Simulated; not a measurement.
Question: The mean radii <r> (bohr) of the occupied orbitals of an atom or ion are listed with their occupations. Calculated with a radial shooting solver on a logarithmic mesh with Libxc functionals: Dirac Kohn-Sham, LDA (Slater exchange, Perdew-Zunger correlation), spin-unpolarised, spherical densities, finite nucleus; Fermi nuclear charge, rms radius of each element as measured or else 0.836 A^(1/3) + 0.57 fm.

| orbital | occ. | <r> |
|---|---|---|
| 1s1/2 | 2 | 0.01018 |
| 2s1/2 | 2 | 0.04174 |
| 2p1/2 | 2 | 0.03254 |
| 2p3/2 | 4 | 0.04557 |
| 3s1/2 | 2 | 0.1103 |
| 3p1/2 | 2 | 0.1021 |
| 3p3/2 | 4 | 0.1253 |
| 3d3/2 | 4 | 0.1069 |
| 3d5/2 | 6 | 0.1133 |
| 4s1/2 | 2 | 0.2370 |
| 4p1/2 | 2 | 0.2324 |
| 4p3/2 | 4 | 0.2752 |
| 4d3/2 | 4 | 0.2668 |
| 4d5/2 | 6 | 0.2783 |
| 4f5/2 | 6 | 0.2577 |
| 4f7/2 | 8 | 0.2631 |
| 5s1/2 | 2 | 0.4704 |
| 5p1/2 | 2 | 0.4787 |
| 5p3/2 | 4 | 0.5641 |
| 5d3/2 | 4 | 0.5996 |
| 5d5/2 | 6 | 0.6259 |
| 6s1/2 | 2 | 0.9782 |
| 6p1/2 | 2 | 1.051 |
| 5f5/2 | 6 | 0.7451 |
| 5f7/2 | 8 | 0.7639 |
| 6p3/2 | 4 | 1.298 |
| 6d3/2 | 3.6 | 1.787 |
| 6d5/2 | 5.4 | 1.937 |
| 6f5/2 | 0.428571 | 17.43 |
| 6f7/2 | 0.571429 | 17.43 |

Name the element and its charge. Open shells, if any, are shared by 2j + 1.

Answer: Z = 110, darmstadtium, charge 0: Ds in [Rn] 5f14 6d9 6f1. The 1s radius gives Z: for a bare nucleus <r> = (2 gamma + 1)/(2Z) with gamma = sqrt(1 - (Z/c)^2), 0.009967 bohr for Z = 110, and screening makes it slightly larger (0.01018 here). The occupations add up to 110, and the charge is Z minus that.

The run behind this took 0.2 s of wall time on one thread (processor not recorded).
